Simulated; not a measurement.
Results of a calculation; reference values are marked as such.
Species: Co3+. Configuration: [Ne] 3s1.75 3p6 3d6 4f0.25 (fractional occupations, a model configuration).

Code: a radial shooting solver on a logarithmic mesh with Libxc functionals. Model: non-relativistic Kohn-Sham, LDA (Slater exchange, VWN5 correlation), spin-polarised, spherical densities, point nucleus; open shells are filled with parallel spins first.

Energy parts (hartree):
| part | energy |
|---|---|
| total | -1376.78911 |
| kinetic | 1375.27247 |
| electron-nucleus | -3246.70210 |
| Hartree | 550.06117 |
| exchange-correlation | -55.42066 |

Orbitals (lengths in bohr, moments of r in powers of bohr; <r^-3> diverges for s and p1/2):
| orbital | occ. | eigenvalue (hartree) | <r^-3> |
|---|---|---|---|
| 1s up | 1 | -277.2337 | - |
| 1s down | 1 | -277.2264 | - |
| 2s up | 1 | -34.02286 | - |
| 2s down | 1 | -33.92258 | - |
| 2p up | 3 | -29.78584 | 526.2 |
| 2p down | 3 | -29.70834 | 528.0 |
| 3s up | 1 | -5.28043 | - |
| 3s down | 0.75 | -5.09025 | - |
| 3p up | 3 | -4.00571 | 69.11 |
| 3p down | 3 | -3.81993 | 67.76 |
| 3d up | 5 | -1.88582 | 7.073 |
| 3d down | 1 | -1.71063 | 6.784 |
| 4s up | 0 | -1.26811 | - |
| 4s down | 0 | -1.20955 | - |
| 4p up | 0 | -0.98590 | 8.226 |
| 4p down | 0 | -0.93828 | 7.607 |
| 4d up | 0 | -0.60282 | 0.6752 |
| 4d down | 0 | -0.57191 | 0.6503 |
| 4f up | 0.25 | -0.37257 | 0.02144 |
| 4f down | 0 | -0.35725 | 0.01909 |
| 5f up | 0 | -0.22312 | 0.01303 |
| 5f down | 0 | -0.21656 | 0.01137 |

The highest occupied level is 4f up at -10.138 eV. The configuration is held as typed, so some empty levels lie below it. Summed over all electrons, <r^2> = 19.25 bohr^2, which gives a Langevin (diamagnetic) susceptibility term of -15.2 x 10^-6 cm^3/mol. The electron density at the nucleus is 1.329e+04 e/bohr^3.

Cost: the run behind this took 0.21 s of wall time on one thread (processor not recorded).
